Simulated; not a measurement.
Minus the highest occupied eigenvalue as an estimate of the ionisation energy, No to No19+. The LB94 potential has the -1/r tail that LDA and GGA lack but no energy functional. Method: Dirac Kohn-Sham, LB94 model potential, spin-unpolarised, spherical densities, finite nucleus; open shells fill j = l - 1/2 first; Fermi nuclear charge, rms radius 5.9 fm (estimated from 0.836 A^(1/3) + 0.57 fm); computed with a radial shooting solver on a logarithmic mesh with Libxc functionals.

species  configuration   HOMO  -e(HOMO) (eV)  <r> (bohr)  IE, NIST (eV)       kind
No       [Rn] 5f14 7s2  7s1/2          7.770        3.46          6.626       exp.
No+      [Rn] 5f14 7s1  7s1/2         14.630        3.16          12.93     theory
No2+         [Rn] 5f14  5f7/2         27.629        1.06           25.8  semi-emp.
No3+         [Rn] 5f13  5f7/2         43.747        1.02           41.5  semi-emp.
No4+         [Rn] 5f12  5f7/2         61.281       0.987             60     theory
No5+         [Rn] 5f11  5f7/2         80.030       0.959             74     theory
No6+         [Rn] 5f10  5f7/2         99.863       0.934             97     theory
No7+          [Rn] 5f9  5f7/2         120.68       0.911            119     theory
No8+          [Rn] 5f8  6p3/2         141.52        1.37            140     theory
No9+          [Rn] 5f7  6p3/2         159.95        1.34            170     theory
No10+         [Rn] 5f6  6p3/2         178.93        1.31            187     theory
No11+         [Rn] 5f5  6p3/2         198.48        1.29            216     theory
No12+         [Rn] 5f4  6p3/2         218.55        1.26            246     theory
No13+     [Hg] 5f7 6p2  5f7/2         244.13       0.847            267     theory
No14+     [Hg] 5f7 6p1  5f7/2         266.51       0.839            285     theory
No15+         [Hg] 5f7  5f7/2         289.37       0.831            312     theory
No16+         [Hg] 5f6  5f5/2         319.63       0.805            341     theory
No17+         [Hg] 5f5  5f5/2         347.11       0.792            367     theory
No18+         [Hg] 5f4  5f5/2         375.24       0.780            394     theory
No19+         [Hg] 5f3  5f5/2         404.01       0.768            422     theory

Reference values: NIST Atomic Spectra Database (exp. = measured, semi-emp. = semi-empirical, theory = theoretical value adopted there). Spin polarisation and multiplet splitting are left out.

Beside tabulated values, note that spin-unpolarised runs miss the spin-polarisation part of the exchange energy of open shells.

Run times: 20 timed runs behind this took 0.16 to 4.5 s of wall time each (median 0.2 s), on one thread (processor not recorded).
